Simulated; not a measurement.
Reactions of C3H10OSi, SMILES `OCCC[SiH3]`.

Calculated with an electronic-structure code (gas phase, PBE0-D4/def2-TZVP geometries, no zero-point term in ΔE). CCSD(T)/CBS is the MP2 limit (def2-TZVPP, def2-QZVPP) plus CCSD(T) − MP2 in def2-TZVPP, frozen cores. This one scheme is used for every species, atoms too. Functionals use def2-TZVPP. No spin–orbit coupling; open shells (•) take unrestricted orbitals. Spin–orbit coupling would lower the free atoms: a little for C, O, Si. For Ga outer-core shells are correlated without core-valence functions, so the limit isn't a true one: a few kJ/mol of doubt a bond, and 10 to 20 or more in all where bonds break to atoms. Scalar relativity is left out up to krypton. One conformer a species, not always the lowest.

| reaction | B2PLYP (kJ/mol) | CCSD/CBS(def2) (kJ/mol) |
| --- | --- | --- |
| `OCCC[SiH3]` + `C[O][Ga]([NH2])[F]` → `[NH2][Ga]([F])[O][SiH3]` + `CCCCO` | -172 | -175 |
| `OCCC[SiH3]` → `CO[SiH](C)C` | -188 | -183 |
| `OCCC[SiH3]` → `C[SiH](C)CO` | -65 | -62 |
| `OCCC[SiH3]` + `C#C[SiH3]` → `C#C[SiH2]CO` + `CC[SiH3]` | -17 | -13 |
| `OCCC[SiH3]` → 3 C• + 10 H• + O• + Si• | 5429 | 5434 |
| `OCCC[SiH3]` + `C=CS` → `C=CS[SiH3]` + `CCCO` | -67 | -64 |
| `OCCC[SiH3]` + H₂ → `CCCO` + SiH₄ | -40 | -34 |
| `OCCC[SiH3]` → `CCCO` + `[SiH2]` | 218 | 221 |
| `OCCC[SiH3]` + `BO` → `OBCCO` + `C[SiH3]` | -59 | -54 |
| `OCCC[SiH3]` → `CCCO[SiH3]` | -105 | -100 |

(1) Give the CCSD(T)/CBS values in the same order. (Estimate.)

Largest T1 diagnostic: 0.014, for `[SiH2]`.

Results:

(1) The program gave: -172, -181, -62, -14, 5497, -64, -29, 227, -53, -98 kJ/mol.

Wall times of runs on species here (2 to 15 atoms): PBE0-D4/def2-TZVPP single point (19 runs), 0.05 to 5 s each on 2 to 4 threads; CCSD(T)/def2-TZVPP single point (19 runs), 0.1 s to 18 min each on 2 to 4 threads, plus one NVIDIA H100 GPU for 2 of the runs. They ran on various AMD EPYC, Arm Neoverse and Intel Xeon processors (where recorded). Some hosts and some GPUs were shared, so the times are rough. The program was a development build.
